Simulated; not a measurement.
Someone proposes this structure and relaxes it. [H5O6Si2]+ (intended: bonds 5 H–O, 7 O–Si), positions of Si2 and O4 exchanged; pre-relaxed with GFN2-xTB. The geometry shown is the pre-relaxed one.

```xyz
13

O     -0.6213    -0.1167    -2.7703
Si    -0.3187     1.0046    -0.3670
O     -0.4074     2.5106     0.0865
O     -0.6122     1.0278    -1.9543
Si     0.3141    -0.8013     0.9567
O      0.0232    -0.4647     2.4950
O      1.8294    -0.8129     0.4378
O     -0.5672    -2.0479     0.5001
H     -0.7994     0.2347    -3.6598
H     -0.5873     3.3499    -0.3520
H      0.5095     0.1221     3.0680
H      2.4729    -1.5106     0.5457
H     -1.2357    -2.4955     1.0135
```
Charge +1, spin multiplicity 1.

Q: What does the optimisation end at, by PBE0/def2-SVP, restricted as run?

A: After 53 energy evaluations the energy has fallen by 4.68 kcal/mol and it keeps the bonding that the shown geometry already has, which is not the intended one, SMILES O/[O+]=[Si](/O)[Si](O)(O)O. The end point (C1): minimum.

Final geometry:
Distances (Å): O1–O4 1.425, O1–H9 0.972, Si2–O3 1.597, Si2–O4 1.651, Si2–Si5 2.386, O3–H10 0.968, Si5–O6 1.615, Si5–O7 1.620, Si5–O8 1.622, O6–H11 0.965, O7–H12 0.965, O8–H13 0.966; angles (°): O4–O1–H9 100.5, O3–Si2–O4 111.1, O3–Si2–Si5 128.0, O4–Si2–Si5 120.9, Si2–O3–H10 129.3, O1–O4–Si2 109.2, Si2–Si5–O6 107.1, Si2–Si5–O7 104.3, Si2–Si5–O8 96.0, O6–Si5–O7 112.4, O6–Si5–O8 114.9, O7–Si5–O8 119.3, Si5–O6–H11 122.9, Si5–O7–H12 123.0, Si5–O8–H13 123.4.

Another start of this set ends 127.1 kcal/mol lower at this level (the intended structure, bonds 5 H–O, 7 O–Si; C1). Bonds are judged by distance (1.2 times the sum of covalent radii, 1.32 for bridging hydrogen, 1.5 where pieces are held stiffly; atoms across a flat four-ring of two O, N, S or halogen bridges, and doubly bridged s-block atoms, are not joined).

The first relaxation and Hessian took around 16 core-minutes (rough).
